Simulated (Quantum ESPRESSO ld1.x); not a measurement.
Q: Coulomb parameter of the 4f shell of the neodymium ion Nd2+ in the model configuration [Xe] 4f2.5 6s1.5, as a second difference U = [E(n + 0.25) + E(n - 0.25) - 2 E(n)] / (0.25)^2 with all orbitals relaxed. "Bare": the charge of the atom changes with n. "Screened": the 6s shell takes up the change at fixed total charge, which measures U(4f,4f) + U(6s,6s) - 2 U(4f,6s). Method: Dirac Kohn-Sham, LDA (Slater exchange, VWN5 correlation), spin-unpolarised, spherical densities, point nucleus; open shells are shared between the two j in proportion to 2j + 1; computed with ld1.x of Quantum ESPRESSO 7.5. Estimate both.

A: U(bare) = 17.545 eV, U(screened by 6s) = 7.773 eV.

Timing: 5 timed runs behind this took 1.4 to 2.1 s of wall time each (median 1.8 s), on one thread (processor not recorded).
